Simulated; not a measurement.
The numbers below are computed, except where a source is named.
Question: The plutonium ion Pu+, configuration [Rn] 5f5 7s1 7p1 (not the ground configuration). Code: a radial shooting solver on a logarithmic mesh with Libxc functionals. Model: scalar-relativistic Kohn-Sham, PBEsol, spin-polarised, spherical densities, finite nucleus; open shells are filled with parallel spins first (spin-orbit coupling, left out, can overturn this in heavy ions); Fermi nuclear charge, rms radius 5.8948 fm. Some entries of the table are withheld. Estimate them.

| orbital | occ. | eigenvalue (eV) | <r^2> (bohr^2) |
|---|---|---|---|
| 1s up | 1 | -122148.3 | 0.0002465 |
| 1s down | 1 | -122148.3 | 0.0002465 |
| 2s up | 1 | -23040.36 | 0.003671 |
| 2s down | 1 | -23040.33 | 0.003671 |
| 2p up | 3 | -19015.61 | 0.003317 |
| 2p down | 3 | -19015.59 | 0.003317 |
| 3s up | 1 | -5867.006 | 0.02351 |
| 3s down | 1 | -5866.486 | 0.02351 |
| 3p up | 3 | -4755.002 | 0.02541 |
| 3p down | 3 | -4754.460 | 0.02540 |
| 3d up | 5 | -3817.806 | 0.02119 |
| 3d down | 5 | -3817.377 | 0.02119 |
| 4s up | 1 | -1521.932 | 0.1080 |
| 4s down | 1 | -1521.570 | 0.1080 |
| 4p up | 3 | -1158.723 | 0.1267 |
| 4p down | 3 | -1158.406 | 0.1267 |
| 4d up | 5 | -803.0031 | 0.1379 |
| 4d down | 5 | -802.6549 | 0.1378 |
| 4f up | 7 | -429.9872 | 0.1354 |
| 4f down | 7 | -429.4631 | 0.1353 |
| 5s up | 1 | -350.5861 | 0.4575 |
| 5s down | 1 | -348.8661 | 0.4556 |
| 5p up | 3 | -237.0598 | 0.5837 |
| 5p down | 3 | -234.8158 | 0.5807 |
| 5d up | 5 | -120.1417 | 0.8062 |
| 5d down | 5 | -117.3685 | 0.8018 |
| 6s up | 1 | -62.0710 | 2.182 |
| 6s down | 1 | -59.1910 | 2.212 |
| 6p up | 3 | -34.4668 | 3.330 |
| 6p down | 3 | -32.1580 | 3.396 |
| 5f up | 5 | (1) | 2.080 |
| 5f down | 0 | (2) | 2.184 |
| 7s up | 1 | -11.6666 | 13.64 |
| 7s down | 0 | -9.9177 | 13.52 |
| 7p up | 1 | -6.9663 | 22.95 |

Answer: 
(1) 5f up eigenvalue (eV): -15.2119
(2) 5f down eigenvalue (eV): -12.3034

The calculation behind this took 0.41 s on one thread (processor not recorded).
